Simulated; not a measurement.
Question: Neutral bohrium, [Rn] 5f14 6d5 7s2. All-electron calculation, non-relativistic Kohn-Sham, exchange-only LDA, spin-polarised, spherical densities, point nucleus. Program: a radial shooting solver on a logarithmic mesh with Libxc functionals. Every spin shell is full or empty, so the densities are truly spherical. Functionals are evaluated on that one density, not self-consistently. Rank these orbital-free kinetic functionals by their error against the exact value of the orbitals, and give that value: Thomas-Fermi, TF + vW/9, TF + vW/5, LC94, APBEK, Pearson, LKT, PG1, DePristo-Kress, Ernzerhof.

Answer: Exact: 36715.9 hartree. From best to worst, with 100 (|E| - |E exact|)/|E exact| (equal figures are ties): LC94 +0.04, APBEK +0.05, DePristo-Kress -0.20, Ernzerhof -0.45, TF + vW/9 -0.63, Pearson -0.75, TF + vW/5 +2.22, Thomas-Fermi -4.19, PG1 +11.09, LKT +14.26.

The calculation behind this took 0.69 s of wall time on one thread (processor not recorded).
